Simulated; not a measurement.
Fr, 87 electrons, occupied as [Rn] 7p1 (not the ground configuration).

Calculated with a radial shooting solver on a logarithmic mesh with Libxc functionals: scalar-relativistic Kohn-Sham, SCAN, spin-polarised, spherical densities, finite nucleus; open shells are filled with parallel spins first (spin-orbit coupling, left out, can overturn this in heavy ions); meta-GGA in the generalised Kohn-Sham scheme; Fermi nuclear charge, rms radius 5.6951 fm.

Energy parts (eV):
part                       energy
total                  -659932.69
kinetic                 759172.13
electron-nucleus      -1656969.35
Hartree                 249548.52
exchange-correlation    -11683.99

Orbitals (lengths in bohr, moments of r in powers of bohr; <r^-3> diverges for s and p1/2; r(90%) holds 90 % of the orbital's charge):
orbital,occ.,eigenvalue (eV),<r^2>,<r^-3>,<r>,r(90%)
1s up,1,-101425.3,0.0003057,-,0.01480,0.0273
1s down,1,-101425.3,0.0003057,-,0.01480,0.0273
2s up,1,-18589.84,0.004596,-,0.06219,0.0969
2s down,1,-18589.84,0.004596,-,0.06219,0.0969
2p up,3,-15716.04,0.004005,37610,0.05718,0.0934
2p down,3,-15716.04,0.004005,37610,0.05718,0.0934
3s up,1,-4601.617,0.02944,-,0.1603,0.235
3s down,1,-4601.616,0.02944,-,0.1603,0.235
3p up,3,-3787.751,0.03100,8934,0.1634,0.244
3p down,3,-3787.750,0.03100,8934,0.1634,0.244
3d up,5,-3017.225,0.02578,1038,0.1485,0.230
3d down,5,-3017.224,0.02578,1038,0.1485,0.230
4s up,1,-1122.053,0.1381,-,0.3500,0.501
4s down,1,-1122.052,0.1381,-,0.3500,0.501
4p up,3,-854.5457,0.1594,2272,0.3747,0.542
4p down,3,-854.5447,0.1594,2272,0.3747,0.542
4d up,5,-563.1145,0.1763,237.9,0.3912,0.580
4d down,5,-563.1130,0.1763,237.9,0.3912,0.580
4f up,7,-247.9946,0.1864,51.05,0.3972,0.622
4f down,7,-247.9923,0.1864,51.05,0.3972,0.622
5s up,1,-226.6296,0.6310,-,0.7514,1.06
5s down,1,-226.6303,0.6310,-,0.7514,1.06
5p up,3,-147.8392,0.8070,480.7,0.8476,1.21
5p down,3,-147.8416,0.8070,480.7,0.8476,1.21
5d up,5,-60.1235,1.223,38.33,1.034,1.52
5d down,5,-60.1203,1.222,38.33,1.034,1.52
6s up,1,-30.6785,3.531,-,1.774,2.55
6s down,1,-30.6505,3.544,-,1.777,2.56
6p up,3,-14.1087,5.646,61.25,2.233,3.26
6p down,3,-14.1017,5.637,61.13,2.233,3.26
7p up,1,-1.3676,72.57,2.423,8.066,11.6

The highest occupied level is 7p up at -1.368 eV. The density falls to 0.001 e/bohr^3 at r = 4.32 bohr.

Timing: the calculation behind this took 0.46 s (wall time) on one thread (processor not recorded).
